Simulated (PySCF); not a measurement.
Structure with atom numbers: `[CH3:1][O:2][C:3](=[O:4])[C@@H:5]([SiH3:6])[C:7]#[C:8][SiH2:9][F:10]`. Hydrogens are named by the atom that carries them. Ha(Si9) is pro-R; Hb(Si9) is pro-S.

Non-relativistic Hamiltonian, a single conformation, one averaged value for each set of equivalent atoms, no solvent model. NMR shieldings at PBE0/pcSseg-1/GIAO; coordinates at the GFN2-xTB level; PySCF 2.14.0 with density-fitted response routines.

Chemical shifts δ = σref − σ; ¹³C against TMS, all at this level.

**Question.** Do the ¹³C shifts follow the atomic charges (in e)? Tabulate both.

**Answer.** 
```tsv
atoms	hybridisation	δ (ppm)	σ para (ppm)	Hirshfeld	IAO	Mulliken	ESP-fitted
C3	sp2	178.2	-247	+0.21	+0.52	+0.51	+0.85
C7	sp	111.4	-192	-0.02	+0.02	+0.34	+0.11
C8	sp	88.9	-164	-0.17	-0.39	-0.55	-0.37
C1	sp3	54.5	-110	-0.03	-0.21	-0.03	-0.18
C5	sp3	26.2	-92	-0.10	-0.44	-0.59	-0.48
```

Correlation coefficients of δ with charge over these carbons: Hirshfeld +0.78, IAO +0.91, Mulliken +0.79, ESP-fitted +0.93; with the paramagnetic shielding -0.99. With so few points, grouped by hybridisation, these coefficients are fragile. Charge is one influence among several: hybridisation and low-lying excitations act through the paramagnetic term.

Shifts are as computed. Against solution values, carbons near 30 ppm lie about +3 ppm off and those near 130 ppm about +5 ppm. Of 1211 compounds with measured shifts, 218 miss one by over three times the rms of a fit or turn the order of signals round; such compounds aren't used in these exercises.

The PBE0/pcSseg-1 NMR shielding run behind this (19 atoms in its input) took 88 s (wall time) on one thread of Arm Neoverse N1, with a peak memory of 1 GiB. The host was shared, so the time is rough.
